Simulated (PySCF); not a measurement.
Compound: C7H12O.
Numbering: `[CH3:1][O:2][C@H:3]1[CH:4]=[CH:5][CH2:6][CH2:7][CH2:8]1` (hydrogens: H9, H10, H11 on C1; H12 on C3; H13 on C4; H14 on C5; H15, H16 on C6; H17, H18 on C7; H19, H20 on C8)

The calculation used PySCF, TDDFT PBE0/def2-SVPD, vertical, gas phase, core orbitals frozen in the response. The structure is a single PBE0-D3(BJ)/def2-SVP conformer in the gas phase; no vibrational or solvent corrections.

Computed states:

```csv
state,E (eV),f
S1,6.29,0.053
S2,6.64,0.0020
S3,7.00,0.022
S4,7.09,0.173
S5,7.29,0.022
S6,7.38,0.0066
S7,7.44,0.0045
S8,7.53,0.070
S9,7.69,0.027
S10,7.89,0.0085
```

Broadening: Gaussians 0.3 eV wide at half height, area fixed by f = 4.319×10⁻⁹ ∫ε dν̃. The cross-section is σ = 3.8235×10⁻²¹ ε cm², given in Mb (10⁻¹⁸ cm²). The width is an assumption, not a result. The curve ends short of the highest state used, and states not computed would add to its high-energy end.

Question: What does the envelope look like, and where are its maxima?

Answer: 
E (eV), σ (Mb) and a bar:
```
     5.84       0.03 
     5.87       0.08 
     5.89       0.13 
     5.92       0.26 
     5.95       0.50 
     5.97       0.75 
     6.00       1.32 #
     6.03       2.21 #
     6.05       3.01 #
     6.08       4.58 ##
     6.10       5.88 ###
     6.13       8.16 ####
     6.16      10.71 #####
     6.18      12.45 #####
     6.21      14.90 #######
     6.24      16.87 #######
     6.26      17.78 ########
     6.29      18.36 ########
     6.31      18.19 ########
     6.34      17.15 ########
     6.37      15.30 #######
     6.39      13.77 ######
     6.42      11.26 #####
     6.45       8.76 ####
     6.47       7.22 ###
     6.50       5.25 ##
     6.52       4.18 ##
     6.55       2.95 #
     6.58       2.12 #
     6.60       1.76 #
     6.63       1.46 #
     6.66       1.43 #
     6.68       1.56 #
     6.71       2.05 #
     6.73       2.64 #
     6.76       4.07 ##
     6.79       6.38 ###
     6.81       8.56 ####
     6.84      12.97 ######
     6.87      18.88 ########
     6.89      23.66 ##########
     6.92      31.89 ##############
     6.94      37.87 #################
     6.97      47.02 #####################
     7.00      55.54 #########################
     7.02      60.35 ###########################
     7.05      65.59 #############################
     7.08      67.88 ##############################
     7.10      67.64 ##############################
     7.13      64.76 #############################
     7.15      61.43 ###########################
     7.18      54.98 ########################
     7.21      47.72 #####################
     7.23      42.93 ###################
     7.26      36.45 ################
     7.29      31.35 ##############
```

Maxima: 197 nm (6.29 eV), ε about 4800, made up of S1 (100%); 175 nm (7.09 eV), ε about 18000, made up of S4 (88%) (ε in L mol⁻¹ cm⁻¹; maxima over ε = 5, shares over 10%).

Question: What would ε be at 7.09 eV, the highest of these maxima, with half the width (0.15 eV)?

Answer: About 32500 L mol⁻¹ cm⁻¹ against 17800, a factor of about 1.8; a lone state at its own centre would give exactly 2.

Question: Coming from long wavelengths, where does ε first pass 100 L mol⁻¹ cm⁻¹?

Answer: At about 209 nm (5.94 eV), 0.35 eV below S1.

Question: On this curve, what absorbance would a 10⁻⁴ mol/L sample give at 193 nm over a 1 cm path?

Answer: 193 nm is 6.424 eV, where ε is about 2900 L mol⁻¹ cm⁻¹, so A = ε c l ≈ 0.29 (Beer–Lambert, with the gas-phase spectrum and the assumed width).

The vertical ionisation energy (ΔSCF) is 8.74 eV, 0.85 eV above S10.

Time: 4.6 min of wall time. Hardware: x86-64 server, one thread (shared host).
